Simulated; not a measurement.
Values are calculated unless marked as measured or tabulated.
Br11+, configuration [Ar] 3d6.

Level of theory: scalar-relativistic Kohn-Sham, exchange-only LDA, spin-polarised, spherical densities, finite nucleus; open shells are filled with parallel spins first; Fermi nuclear charge, rms radius 4.1629 fm (a radial shooting solver on a logarithmic mesh with Libxc functionals).

Energy parts (hartree):
total: -2550.89297
kinetic: 2608.51861
electron-nucleus: -5909.94340
Hartree: 827.86896
exchange: -77.33715

Orbitals (lengths in bohr, moments of r in powers of bohr):
| orbital | occ. | eigenvalue (hartree) | <r^4> |
|---|---|---|---|
| 1s up | 1 | -499.0617 | 0.00001568 |
| 1s down | 1 | -499.0578 | 0.00001568 |
| 2s up | 1 | -74.19040 | 0.003100 |
| 2s down | 1 | -73.97403 | 0.003080 |
| 2p up | 3 | -66.73264 | 0.002242 |
| 2p down | 3 | -66.56665 | 0.002222 |
| 3s up | 1 | -18.28534 | 0.1539 |
| 3s down | 1 | -17.97905 | 0.1569 |
| 3p up | 3 | -15.90186 | 0.1678 |
| 3p down | 3 | -15.59593 | 0.1723 |
| 3d up | 5 | -12.03249 | 0.1749 |
| 3d down | 1 | -11.70107 | 0.1841 |

The highest occupied level is 3d down at -318.40 eV. Summed over all electrons, <r^2> = 4.731 bohr^2, which gives a Langevin (diamagnetic) susceptibility term of -3.75 x 10^-6 cm^3/mol.

The calculation behind this took 0.12 s on one thread (processor not recorded).
